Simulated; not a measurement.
C₂H₇N₂, SMILES [NH]CCN, multiplicity 2.

Coordinates come from a PBE0-D3(BJ)/def2-SVP optimisation. The isomer is the one that the SMILES or the coordinates give; other isomers of the formula were not compared. Other conformers were not sampled.

Two levels are set side by side: PBE/def2-TZVPD and CAM-B3LYP/def2-TZVPD. Energy differences of separate SCF runs at the same geometry; the states with an electron removed or added have multiplicity 3 and 1. Differences are taken from unrounded values.

```tsv
quantity	CAM-B3LYP	PBE	PBE minus CAM-B3LYP
vertical ionisation energy (eV)	9.70	8.95	-0.75
vertical electron affinity (eV)	0.35	0.45	0.10
```
